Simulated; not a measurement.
The same molecule with X = F, Cl, Br. PBE0-D4/def2-TZVP geometries, multiplicity 1. Each molecule was computed in one conformer, which needn't be the lowest.

Scalar relativity is left out up to krypton.

| X | molecule | mean X–C bond length / Å | HOMO–LUMO gap (B3LYP/def2-TZVPP) / eV | ideal-gas entropy at 298 K and 1 bar (rigid rotor, harmonic PBE0-D4/def2-TZVP) / J/(mol·K) | HOMO–LUMO gap (ωB97M-V/def2-TZVPP) / eV |
| --- | --- | --- | --- | --- | --- |
| F | `N=C(O)F` | 1.325 | 8.74 | 269 | 13.21 |
| Cl | `N=C(O)Cl` | 1.737 | 8.10 | 281 | 13.05 |

Q: Give the row for X = Br, `N=C(O)Br`. (Best estimate.)

A: Computed: 
```json
{"X": "Br", "molecule": "`N=C(O)Br`", "mean X–C bond length / Å": "1.889", "HOMO–LUMO gap (B3LYP/def2-TZVPP) / eV": "7.27", "ideal-gas entropy at 298 K and 1 bar (rigid rotor, harmonic PBE0-D4/def2-TZVP) / J/(mol·K)": "294", "HOMO–LUMO gap (ωB97M-V/def2-TZVPP) / eV": "11.82"}
```

From F to Br the mean X–C bond length rises at each step, by 0.564 Å in all; the HOMO–LUMO gap (B3LYP/def2-TZVPP) falls at each step, by 1.47 eV in all; the ideal-gas entropy at 298 K and 1 bar (rigid rotor, harmonic PBE0-D4/def2-TZVP) rises at each step, by 25 J/(mol·K) in all; the HOMO–LUMO gap (ωB97M-V/def2-TZVPP) falls at each step, by 1.39 eV in all. Bonds lengthen as the atom grows down the group.

B3LYP here is the variant with VWN-RPA as its local correlation; programs differ in this.

Spin–orbit coupling is left out; it splits and shifts lone-pair levels of the heavy atoms by tenths of an eV.

Positive LUMOs are unbound, so they and the gaps depend on the basis.

Wall times of runs on species here (6 atoms): PBE0-D4/def2-TZVPP single point (3 runs), 1.2 to 2.2 s each; B97M-V/def2-TZVPP single point (3 runs), 4.3 to 7 s each; wB97M-V/def2-TZVPP single point (3 runs), 4.7 to 8 s each; PBE0-D4/def2-TZVP relaxation (3 runs), 15 to 20 s each; PBE0-D4/def2-TZVP vibrational analysis (3 runs), 36 to 67 s each. They ran on 2 threads of Arm Neoverse V1 or Arm Neoverse V2. The hosts were shared with other jobs. The program was a development build.
